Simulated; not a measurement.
Born–Oppenheimer molecular dynamics of BClFH₂N (6 atoms, charge 0, multiplicity 1). It starts from a relaxed structure.

All numbers below come from RKS BLYP-D4/def2-SVP.

```yaml
ensemble: NVT, Langevin thermostat
time_step: 1 fs
steps_asked: 166
set_temperature: 50 K
friction: 0.001 /fs
seed: 288741
```

Frames 1 fs apart, positions in Å.

Velocities at 30 fs (Å/ps):

```
B 0.47 -0.02 -1.37
Cl 0.27 0.81 -0.37
N -2.55 -2.85 0.81
H 2.32 1.17 -9.09
H -2.13 0.86 1.31
F 0.71 -1.07 0.90
```

```xyz
6
Properties=species:S:1:pos:R:3 time_fs=30 energy_less_start_eV=0.014 T=27
B 0.052 0.042 -0.017
Cl -0.019 -0.604 1.663
N 1.262 -0.036 -0.738
H 2.096 -0.480 -0.356
H 1.320 0.272 -1.698
F -1.027 0.581 -0.574
6
Properties=species:S:1:pos:R:3 time_fs=31 energy_less_start_eV=0.012 T=29
B 0.053 0.042 -0.019
Cl -0.018 -0.604 1.663
N 1.259 -0.038 -0.737
H 2.098 -0.478 -0.365
H 1.318 0.274 -1.699
F -1.026 0.580 -0.573
6
Properties=species:S:1:pos:R:3 time_fs=32 energy_less_start_eV=0.010 T=30
B 0.054 0.041 -0.020
Cl -0.018 -0.603 1.663
N 1.256 -0.041 -0.736
H 2.101 -0.477 -0.374
H 1.317 0.277 -1.703
F -1.026 0.579 -0.573
6
Properties=species:S:1:pos:R:3 time_fs=33 energy_less_start_eV=0.011 T=28
B 0.056 0.040 -0.021
Cl -0.018 -0.602 1.662
N 1.253 -0.044 -0.735
H 2.103 -0.476 -0.381
H 1.317 0.279 -1.708
F -1.026 0.578 -0.572
6
Properties=species:S:1:pos:R:3 time_fs=34 energy_less_start_eV=0.014 T=24
B 0.058 0.039 -0.021
Cl -0.018 -0.601 1.661
N 1.250 -0.047 -0.734
H 2.107 -0.475 -0.388
H 1.316 0.281 -1.711
F -1.026 0.577 -0.571
6
Properties=species:S:1:pos:R:3 time_fs=35 energy_less_start_eV=0.015 T=22
B 0.061 0.038 -0.021
Cl -0.018 -0.600 1.661
N 1.248 -0.050 -0.734
H 2.110 -0.474 -0.393
H 1.315 0.281 -1.710
F -1.026 0.576 -0.570
6
Properties=species:S:1:pos:R:3 time_fs=36 energy_less_start_eV=0.014 T=23
B 0.063 0.036 -0.021
Cl -0.018 -0.600 1.660
N 1.246 -0.052 -0.735
H 2.112 -0.473 -0.397
H 1.312 0.280 -1.705
F -1.027 0.576 -0.570
6
Properties=species:S:1:pos:R:3 time_fs=37 energy_less_start_eV=0.014 T=22
B 0.065 0.035 -0.020
Cl -0.017 -0.599 1.660
N 1.245 -0.054 -0.736
H 2.114 -0.471 -0.400
H 1.310 0.278 -1.698
F -1.028 0.575 -0.569
6
Properties=species:S:1:pos:R:3 time_fs=38 energy_less_start_eV=0.015 T=22
B 0.067 0.033 -0.018
Cl -0.017 -0.598 1.659
N 1.244 -0.057 -0.738
H 2.113 -0.470 -0.401
H 1.307 0.277 -1.692
F -1.028 0.574 -0.568
6
Properties=species:S:1:pos:R:3 time_fs=39 energy_less_start_eV=0.014 T=23
B 0.068 0.031 -0.017
Cl -0.017 -0.597 1.659
N 1.244 -0.060 -0.740
H 2.112 -0.469 -0.402
H 1.303 0.278 -1.690
F -1.029 0.574 -0.568
6
Properties=species:S:1:pos:R:3 time_fs=40 energy_less_start_eV=0.011 T=26
B 0.069 0.029 -0.014
Cl -0.017 -0.596 1.658
N 1.245 -0.062 -0.742
H 2.111 -0.469 -0.400
H 1.300 0.281 -1.693
F -1.030 0.573 -0.567
6
Properties=species:S:1:pos:R:3 time_fs=41 energy_less_start_eV=0.008 T=31
B 0.070 0.026 -0.012
Cl -0.017 -0.596 1.658
N 1.245 -0.065 -0.744
H 2.110 -0.469 -0.398
H 1.297 0.284 -1.700
F -1.031 0.573 -0.566
```

Of the whole run (166 fs, mean temperature of the second half 29 K): The mean temperature of the second half is 43 % below the set value. A run of 0.17 ps of so small a system gives no equilibrium averages.

Time of the run: 2.1 min on 1 thread of Intel(R) Xeon(R) 6975P-C (Granite Rapids), with other jobs on the host, peak memory 0.13 GiB.
